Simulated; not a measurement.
`[SiH3][Al]([Cl])[Cl]`. The species carries charge 0 and has multiplicity 1.

```xyz
7

Si    0.916   -0.428   -0.517
Al   -1.059    0.479    0.576
Cl   -0.880    1.877    2.121
Cl   -2.996   -0.092    0.034
H     0.543   -1.395   -1.582
H     1.708    0.678   -1.120
H     1.768   -1.119    0.489
```

(1) List the harmonic frequencies (cm⁻¹, unscaled) at PBE0-D4/def2-TZVP. (Estimate.)

## Answers

(1) Computed: 14i, 90, 140, 155, 321, 453, 464, 537, 594, 852, 932, 935, 2212, 2224, 2233.

Wall times of runs on this molecule (7 atoms): PBE0-D4/def2-TZVP relaxation, 33 s; PBE0-D4/def2-TZVP vibrational analysis, 3.5 min. They ran on 2 threads (processor not recorded). The program was a development build.
